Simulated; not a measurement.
```yaml
crystal:
  periodic: [false, false, false]
  atoms:
    - {symbol: O, position_ang: [1.346486, -2.048428, 1.533276]}
    - {symbol: C, position_ang: [0.896983, -1.308950, 0.716356]}
    - {symbol: N, position_ang: [0.540252, -0.686414, -0.237831]}
    - {symbol: In, position_ang: [-0.617828, 1.005533, -0.575804]}
    - {symbol: H, position_ang: [-0.625225, 1.421388, -2.192866]}
    - {symbol: H, position_ang: [-1.383773, 1.633783, 0.814219]}
basis:
  gaussian: {orbitals: x2c-TZVPPall, point_charges: [{charge: 2.00, position_ang: [4.306, -0.307, -0.236]}]}
hamiltonian: {xc: {name: wB97}}
accuracy: high
charge: 1
```

```sh
$ dft run in.yaml --threads 4 --pin off --events-out ev --progress --plain --max-ram 10444MiB
```

It prints (some lines left out):

```
Error: YAML parse error: error: line 14 column 1: unknown field `charge`, expected one of crystal, accuracy, basis, kpoints, hamiltonian, magnetization, projection, total_charge, correlation, batch, efield, external_charges, scf, relax, neb, saddle, md, ramp, phonons, dielectric, real_time, elastic, magnetic_configurations, gw, evaluate, workflow, output, checkpoint, execution
12 | hamiltonian: {xc: {name: wB97}}
13 | accuracy: high
14 | charge: 1
```

(1) Something in this input is off. What?

Results:

(1) The input holds a key that doesn't belong there. The program refused the input.
